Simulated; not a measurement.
One change: `C[B-]1(F)OC(C(F)(F)F)=CC(C(F)(F)F)=[O+]1` becomes `O[B-]1(Cl)OC(C(F)(F)F)=CC(C(F)(F)F)=[O+]1`.

PBE0-D4/def2-TZVP geometries, multiplicity 1. Each molecule was computed in one conformer, which needn't be the lowest.

```json
{"property": "HOMO–LUMO gap (PBE/def2-TZVPP) / eV", "`C[B-]1(F)OC(C(F)(F)F)=CC(C(F)(F)F)=[O+]1`": "3.12"}
{"property": "HOMO–LUMO gap (PBE0/def2-TZVPP) / eV", "`C[B-]1(F)OC(C(F)(F)F)=CC(C(F)(F)F)=[O+]1`": "5.16"}
{"property": "HOMO energy (B3LYP/def2-TZVPP) / eV", "`C[B-]1(F)OC(C(F)(F)F)=CC(C(F)(F)F)=[O+]1`": "-8.59"}
{"property": "HOMO energy (ωB97M-V/def2-TZVPP) / eV", "`C[B-]1(F)OC(C(F)(F)F)=CC(C(F)(F)F)=[O+]1`": "-10.94"}
{"property": "LUMO energy (ωB97M-V/def2-TZVPP) / eV", "`C[B-]1(F)OC(C(F)(F)F)=CC(C(F)(F)F)=[O+]1`": "-1.48"}
{"property": "HOMO–LUMO gap (ωB97M-V/def2-TZVPP) / eV", "`C[B-]1(F)OC(C(F)(F)F)=CC(C(F)(F)F)=[O+]1`": "9.46"}
```

Problem. What does the change do to each property? (Estimate.)

Solution. The program gave:
| property | `O[B-]1(Cl)OC(C(F)(F)F)=CC(C(F)(F)F)=[O+]1` | shift |
| --- | --- | --- |
| HOMO–LUMO gap (PBE/def2-TZVPP) / eV | 2.82 | -0.30 |
| HOMO–LUMO gap (PBE0/def2-TZVPP) / eV | 4.94 | -0.22 |
| HOMO energy (B3LYP/def2-TZVPP) / eV | -8.47 | 0.12 |
| HOMO energy (ωB97M-V/def2-TZVPP) / eV | -10.97 | -0.03 |
| LUMO energy (ωB97M-V/def2-TZVPP) / eV | -1.65 | -0.17 |
| HOMO–LUMO gap (ωB97M-V/def2-TZVPP) / eV | 9.32 | -0.14 |

With PBE0 the HOMO rises by 0.05 eV and the LUMO falls by 0.15 eV, so the gap narrows by about 0.20 eV. PBE moves the HOMO by 0.19 eV and ωB97M-V by -0.03 eV.

B3LYP here is the variant with VWN-RPA as its local correlation; programs differ in this.

Wall times of runs on species here (18 to 20 atoms): PBE0-D4/def2-TZVPP single point (2 runs), 2.3 to 7 s each; wB97M-V/def2-TZVPP single point (2 runs), 3.6 to 6.5 s each; B97M-V/def2-TZVPP single point (2 runs), 3.3 to 7.5 s each; PBE0-D4/def2-TZVP relaxation (2 runs), 38 to 41 s each. They ran on one NVIDIA H100 GPU, with 10 to 11 threads of AMD EPYC 7R13. The hosts were shared, so the times are rough. The program was a development build.
